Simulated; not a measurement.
Initial-state core-level shifts of the curium ion Cm3+ when its valence configuration changes from [Rn] 5f7. Calculated with a radial shooting solver on a logarithmic mesh with Libxc functionals: scalar-relativistic Kohn-Sham, PBE, spin-polarised, spherical densities, finite nucleus; open shells are filled with parallel spins first (spin-orbit coupling, left out, can overturn this in heavy ions); Fermi nuclear charge, rms radius 5.8153 fm. Shifts are changes of the shell-averaged eigenvalues in eV (positive: less bound); the change of the density at the nucleus, which sets a Mossbauer isomer shift, is in e/bohr^3, on a base of 9.65e+06.

| valence | 4p | 5s | 5d | 6s | density at nucleus |
|---|---|---|---|---|---|
| 5f6 7s1 | -8.137 | -7.986 | -7.552 | -5.661 | +575.1 |
| 5f6.5 7s0.5 | -3.993 | -3.928 | -3.723 | -2.813 | +274.3 |
| 5f5 6d2 | -12.492 | -12.162 | -11.179 | -7.271 | +282.7 |
| 5f4 6d2 7s1 | -21.413 | -20.784 | -19.194 | -12.990 | +940.2 |
| 5f5.5 7s0.5 7p1 | -13.837 | -13.577 | -12.883 | -9.926 | +461.7 |
| 5f6 7p1 | -9.561 | -9.408 | -8.970 | -7.070 | +156.6 |
| 5f5 7s2 | -16.905 | -16.525 | -15.571 | -11.552 | +1230.0 |
| 5f5.5 7s1.5 | -12.454 | -12.200 | -11.519 | -8.602 | +888.5 |
| 5f4 6d1 7s1 7p1 | -25.120 | -24.445 | -22.840 | -16.492 | +984.8 |

Timing: 10 timed runs behind this took 0.36 to 0.43 s of wall time each (median 0.4 s), on one thread (processor not recorded).
